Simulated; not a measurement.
## Worked example: the interaction energy

The pair of C$_{2}$H$_{2}$ (SMILES C#C, atoms 1–4) and SiNH$_{5}$ (SMILES [SiH3]N, atoms 5–11), both closed shells, in one local arrangement (a lower one may exist), relaxed at PBE0-D4/def2-TZVP:

```tsv
atom	x (Å)	y (Å)	z (Å)
C1	-0.4791	0.3013	-2.2352
C2	0.6953	0.0684	-2.2022
H3	-1.5218	0.5169	-2.2639
H4	1.7405	-0.1338	-2.1657
Si5	0.0333	0.5042	1.4770
N6	-0.0284	-1.1286	0.9426
H7	0.0806	0.4674	2.9630
H8	1.2560	1.1657	0.9522
H9	-1.1260	1.3598	1.0805
H10	-0.1233	-1.3152	-0.0436
H11	-0.5274	-1.8060	1.4954
```

Both fragments are computed in the basis of the whole pair.

Computed with an electronic-structure code (basis: def2-TZVPPD and def2-QZVPPD); correlated methods freeze the cores.

Energies in eV:

| quantity | pair | first fragment | second fragment |
| --- | --- | --- | --- |
| Hartree–Fock, triple zeta (X = 3) | -11515.94451 | -2091.26060 | -9424.68786 |
| Hartree–Fock, quadruple zeta (X = 4) | -11516.35706 | -2091.34868 | -9425.01174 |
| MP2 correlation, X = 3 | -18.17132 | -8.42001 | -9.64042 |
| MP2 correlation, X = 4 | -19.33304 | -8.92973 | -10.28442 |
| CCSD(T) correlation, X = 3 | -20.11585 | -9.19732 | -10.81914 |

(1) Work out the interaction energy at the basis limit: extrapolate Hartree–Fock as E(X) = E∞ + A exp(−7.88 √X) and the MP2 correlation as E(X) = E∞ + B X^−2.97 (the exponents that Neese and Valeev fitted for def2-TZVPP and QZVPP, reused here for the diffuse sets), then add CCSD(T) − MP2 in triple zeta.

T1 diagnostic: at most 0.014.

Results:

(1) Each step is linear, so take the differences first (pair − first fragment − second fragment): Hartree–Fock 0.00395 (X = 3) and 0.00336 (X = 4); MP2 correlation -0.11089 and -0.11889; CCSD(T) correlation -0.09939.
Two points give E∞ = E(4) + w [E(4) − E(3)], with w = 1/(exp(7.88 (2 − √3)) − 1) = 0.1377 for Hartree–Fock and w = 1/((4/3)^2.97 − 1) = 0.7407 for the correlation.
Hartree–Fock: 0.00336 + 0.1377 × (-0.00059) = 0.0033 eV.
MP2 correlation: -0.11889 + 0.7407 × (-0.00800) = -0.1248 eV.
CCSD(T) − MP2: -0.09939 − (-0.11089) = 0.0115 eV.
Sum: 0.0033 + (-0.1248) + 0.0115 = -0.1100 eV, or -2.54 kcal/mol. Plain CCSD(T) in triple zeta gives -0.0954 eV, so the larger basis shifts the result by -0.0146 eV.

For scale, one of the runs: CCSD(T)/def2-TZVPPD, 278 basis functions, launched by `dft run in.yaml --threads 4 --pin off --events-out ev --progress --plain --max-ram 9574MiB`. The run took 99 s on 4 CPU threads of an Arm Neoverse V2 (shared host), with 7.6 GiB of host memory at its peak.
